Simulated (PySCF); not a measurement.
Theory: core-valence-separated Tamm–Dancoff BHandHLYP/aug-pcX-1 (pcseg-1 on H, def2-SVPD on Si) in PySCF, non-relativistic, gas phase, PBE0-D3(BJ)/def2-SVP geometry. No empirical shift is added; at this level the pattern usually sits a few eV under experiment.

Main lines of an unknown, eV (oscillator strength): C K: 284.7 (0.031), 285.0 (0.036), 285.6 (0.011), 285.9 (0.016), 286.0 (0.009); F K: 686.1 (0.023), 686.5 (0.018), 686.9 (0.008), 687.0 (0.017), 687.3 (0.003). Listed: the first five lines at most of each edge with a tenth or more of its strongest line's intensity; roots within 0.03 eV on the same or equivalent atoms are summed. Only the lowest roots were sought, and the top ones are left out.

Task: Which candidate gives them?
A. `FC(F)C[C@H]1C[SiH2]1`
B. `C([C@@]1(C[SiH2]1)C)(F)F`
C. `F[C@@H]1C[SiH2][C@@H](F)C1`
D. `F[C@@H]1CC[SiH2][C@@H]1F`

Result: B. 

- `C[C@@]1(C(F)F)C[SiH2]1`: C K: 284.7 (0.031), 285.0 (0.036), 285.6 (0.011), 285.9 (0.016), 286.0 (0.009); F K: 686.1 (0.023), 686.5 (0.018), 686.9 (0.008), 687.0 (0.017), 687.3 (0.003). First C line listed at 284.7 eV, hole on the sp3 carbon bound to silicon; first F line listed at 686.1 eV, hole on the fluorine of a CF2 group.
- `F[C@@H]1C[SiH2][C@@H](F)C1`: C K: 285.3 (0.011), 285.6 (0.017), 285.8 (0.021), 285.8 (0.019), 286.2 (0.051); F K: 684.8 (0.031), 685.5 (0.028), 686.3 (0.005), 686.4 (0.005), 687.4 (0.003). First C line listed at 285.3 eV, hole on the sp3 carbon bound to silicon; first F line listed at 684.8 eV, hole on the alkyl fluorine.
- `F[C@@H]1CC[SiH2][C@@H]1F`: C K: 285.3 (0.008), 285.6 (0.017), 285.7 (0.017), 285.9 (0.019), 286.3 (0.016); F K: 685.0 (0.027), 685.4 (0.029), 686.4 (0.006), 686.5 (0.006), 687.0 (0.004). First C line listed at 285.3 eV, hole on the sp3 carbon bound to silicon; first F line listed at 685.0 eV, hole on the alkyl fluorine.
- `FC(F)C[C@H]1C[SiH2]1`: C K: 284.8 (0.028), 285.1 (0.034), 285.6 (0.014), 285.7 (0.021), 285.9 (0.022); F K: 686.5 (0.021), 686.6 (0.021), 687.0 (0.015), 687.0 (0.014), 687.5 (0.004). First C line listed at 284.8 eV, hole on the sp3 carbon bound to silicon; first F line listed at 686.5 eV, hole on the fluorine of a CF2 group.

One conformer each; other structures than these candidates weren't tested.

Shape of the structure used: `[CH3:1][C@@:2]1([CH:3]([F:4])[F:5])[CH2:6][SiH2:7]1`: C1–C2–C3–F4 58°.

Time and hardware: 4 timed runs behind this (inputs of 15 atoms) needed 30 to 48 s of wall time each, on one thread of various Arm Neoverse and Intel Xeon processors. The hosts were shared with other jobs.
